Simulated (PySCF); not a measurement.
Computed with B3LYP-D3(BJ)/def2-TZVP run with PySCF 2.14.0. All species are isolated molecules in the gas phase. One relaxed conformer stands for a flexible species; it need not be the lowest. B3LYP has the VWN-RPA correlation part, as in Gaussian. Delta-SCF ions had no search for a lower state. 

Reference species (SMILES): `CN[SiH2]N` (neutral, multiplicity 1).

```json
{
  "HOMO": "-6.39 eV",
  "vertical ionisation energy (Delta-SCF)": "8.72 eV"
}
```

Changed species: `NC(N)[SiH3]`.

Problem. What does the change do to the HOMO and vertical ionisation energy (Delta-SCF)?

Solution. the HOMO decreases by 0.25 eV, to -6.64 eV; the vertical ionisation energy (Delta-SCF) goes up by 0.27 eV, to 8.99 eV.
